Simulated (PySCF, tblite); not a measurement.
Isomers of C4H7NO2Si, one GFN2-xTB conformer each. Single-point energies are computed at PBE0/pcSseg-1 (PySCF, gas phase, no added dispersion term), electronic only.

**Question.** Rank them by PBE0/pcSseg-1 energy, lowest first (kcal/mol).
A. `[CH3:1][O:2][C@:3]([SiH3:4])([C:5]#[N:6])[CH:7]=[O:8]` with C1–O2–C3–Si4 167°, O2–C3–C7–O8 174°
B. `[OH:1][SiH:2]([OH:3])[n:4]1[cH:5][cH:6][cH:7][cH:8]1` with H–O1–Si2–O3 38°, O1–Si2–O3–H -173°, O1–Si2–N4–C5 -33°
C. `[CH2:1]=[C:2]1[CH:3]=[N:4][Si@@H:5]([O:6][CH3:7])[O:8]1` with N4–Si5–O6–C7 -93°
D. `[H]/[N:1]=[CH:2]/[C:3]1=[CH:4][CH2:5][O:6][SiH2:7][O:8]1` with N1–C2–C3–C4 1°
E. `[H]/[N:7]=[CH:6]/[C:5]1=[CH:4][Si@H:3]([O:2][CH3:1])[O:8]1` with C1–O2–Si3–C4 104°, C4–C5–C6–N7 0°
F. `[NH2:1][c:2]1[o:3][cH:4][cH:5][c:6]1[SiH2:7][OH:8]` with C5–C6–Si7–O8 167°, C6–Si7–O8–H -62°

**Answer.** B (0.0), C (37.9), F (50.5), D (54.4), E (73.3), A (112.9).

As drawn, the lowest has an aromatic ring, an O–H bond and an Si–O bond, which the highest lacks; the highest has a C=O bond, a C≡N group and an Si–C bond, which the lowest lacks. GFN2-xTB itself gives, in the same order: 0.0, 35.6, 51.5, 41.1, 82.8, 121.5. Both levels put the same isomer lowest; measured from each level's own lowest isomer, the values differ by up to 13.3 kcal/mol ([H]/N=C/C1=CCO[SiH2]O1: 41.1 against 54.4).

**Question.** Which frontier levels, dipoles and rotational constants go with these structures?

**Answer.** 
```
                  SMILES  HOMO (eV, PBE0/pcSseg-1)  LUMO (eV)  dipole (D)       A, B, C (MHz)
        O[SiH](O)n1cccc1                     -6.25       0.64        1.58   3973, 1228, 982.4
    C=C1C=N[Si@@H](OC)O1                     -7.17      -1.53        0.68   4850, 1131, 992.6
         Nc1occc1[SiH2]O                     -5.67       0.40        1.19   3231, 1331, 961.6
  [H]/N=C/C1=CCO[SiH2]O1                     -6.65      -1.25        0.73   3802, 1263, 965.8
[H]/N=C/C1=C[Si@H](OC)O1                     -6.62      -1.64        1.81  6909, 828.9, 795.1
  CO[C@]([SiH3])(C#N)C=O                     -7.89      -1.59        4.18    1716, 1521, 1388
```

**Question.** What happens when harmonic zero-point energies from GFN2-xTB frequencies are added?

**Answer.** 
```
                  SMILES  ZPE (kcal/mol)  electronic (kcal/mol)  with ZPE (kcal/mol)
        O[SiH](O)n1cccc1            67.0                    0.0                  0.0
    C=C1C=N[Si@@H](OC)O1            67.1                   37.9                 38.1
         Nc1occc1[SiH2]O            65.7                   50.5                 49.2
  [H]/N=C/C1=CCO[SiH2]O1            65.9                   54.4                 53.3
[H]/N=C/C1=C[Si@H](OC)O1            66.3                   73.3                 72.6
  CO[C@]([SiH3])(C#N)C=O            61.7                  112.9                107.6
```

The zero-point energies span 5.4 kcal/mol. The order is unchanged.

Wall-clock times with 15 atoms in the input: PBE0/pcSseg-1 NMR shielding in PySCF (6 runs), 19 to 50 s each. They ran on one thread of various Arm Neoverse and Intel Xeon processors. Each time covers all that its run computed. The hosts were shared, so the times are rough.
